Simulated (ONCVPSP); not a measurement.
## Building the ONCV potential for berkelium (PBE, scalar-relativistic).

Bk (Z = 97), optimised norm-conserving Vanderbilt (ONCV), made with ONCVPSP 4.0.1 (PBE, scalar-relativistic). Core [Xe] 4f14 5d10 6s2, reference 5f9 6p6 7s1 (charge +1). Waves: 7s: rc 3.20 bohr, ncon 4, nbas 8, qcut 1.9 1/bohr, 2 projectors, debl 3.6 Ha; 6p: rc 2.15 bohr, ncon 4, nbas 8, qcut 5.9 1/bohr, 2 projectors, debl 3.4 Ha; d scattering state at 0.09 Ha: rc 3.40 bohr, ncon 3, nbas 8, qcut 2.4 1/bohr, 2 projectors, debl 2.7 Ha; 5f: rc 1.10 bohr, ncon 3, nbas 7, qcut 10.5 1/bohr, 2 projectors, debl 1.3 Ha. Local part: polynomial inside 1.10 bohr (lpopt 5, dvloc0 2 Ha). Core correction: Teter function, fcfact 3, rcfact 1.1.

In the d channel the program set the typed energies aside and used -0.241, 2.459 Ha.

All-electron outer shells of the reference configuration (PBE, scalar-relativistic, ld1.x):

```tsv
shell	level (eV)	outermost node (bohr)	outermost maximum (bohr)
6p	-30.29	0.80	1.47
5f	-10.09	0.39	0.89
7s	-9.25	1.59	3.16
```

Task: Does the generator finish with these settings?

Result: Yes, a potential is produced and its reference levels are reproduced.

Task: Estimate the cutoffs (Ha) at which the residual kinetic energy of the hardest occupied pseudo-wave falls to 1 and 0.1 mHa per electron.

Result: 83 Ha and 222 Ha.

Task: Does the potential have ghost states?

Result: Ghosts flagged at negative energy: s at -251.4 eV, d at -202.0 eV (a further GHOST(-) flag falls on a real empty level of the atom); GHOST(+) flagged for s at 14.6 eV, d at 14.7 eV, p at 18.1 eV, d at 307.4 eV. A true bound ghost makes a file unfit for plane-wave use.

Task: Which valence shell sets the plane-wave cutoff?

Result: 5f: 83 Ha for 1 mHa per electron, against 12 Ha for 6p.

Task: Tests: 5f9 6p6 7s2; 5f9 6p6 7s0; 5f8 6p6 7s0; 5f8 6p6 6d1 7s1. Which has the largest error in its energy relative to the reference configuration, and how large is it?

Result: 5f8 6p6 6d1 7s1, with -217 meV (all-electron minus pseudo) on +4.94 eV.

Run time: the ONCVPSP run behind this took 6 s on one thread (processor not recorded).
